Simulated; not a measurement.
Values are calculated unless marked as measured or tabulated.
Trend from F to At: ionisation energy by Delta-SCF between NIST ground configurations, and size. Level of theory: scalar-relativistic Kohn-Sham, PBE, spin-polarised, spherical densities, finite nucleus; open shells are filled with parallel spins first (spin-orbit coupling, left out, can overturn this in heavy ions); Fermi nuclear charge, rms radius of each element as measured or else 0.836 A^(1/3) + 0.57 fm (a radial shooting solver on a logarithmic mesh with Libxc functionals).

[
 {"species": "F", "configuration": "[He] 2s2 2p5", "IE (eV)": "17.834", "NIST (eV)": "17.423", "kind": "exp.", "outermost": "2p", "<r> outermost (bohr)": "1.13", "r at 0.001 e/bohr^3 (bohr)": "3.12"},
 {"species": "Cl", "configuration": "[Ne] 3s2 3p5", "IE (eV)": "13.047", "NIST (eV)": "12.968", "kind": "exp.", "outermost": "3p", "<r> outermost (bohr)": "1.86", "r at 0.001 e/bohr^3 (bohr)": "3.91"},
 {"species": "Br", "configuration": "[Ar] 3d10 4s2 4p5", "IE (eV)": "11.850", "NIST (eV)": "11.814", "kind": "exp.", "outermost": "4p", "<r> outermost (bohr)": "2.12", "r at 0.001 e/bohr^3 (bohr)": "4.16"},
 {"species": "I", "configuration": "[Kr] 4d10 5s2 5p5", "IE (eV)": "10.553", "NIST (eV)": "10.451", "kind": "exp.", "outermost": "5p", "<r> outermost (bohr)": "2.49", "r at 0.001 e/bohr^3 (bohr)": "4.52"},
 {"species": "At", "configuration": "[Hg] 6p5", "IE (eV)": "9.950", "NIST (eV)": "9.318", "kind": "exp.", "outermost": "6p", "<r> outermost (bohr)": "2.65", "r at 0.001 e/bohr^3 (bohr)": "4.66"}
]

Reference values: NIST Atomic Spectra Database (exp. = measured, semi-emp. = semi-empirical, theory = theoretical value adopted there). Open shells are spherical and high-spin; term and fine-structure splittings are not resolved. Spin-orbit splitting is averaged out at the scalar-relativistic level.

Timing: 10 timed runs behind this took 0.08 to 0.32 s of wall time each (median 0.17 s), on one thread (processor not recorded).
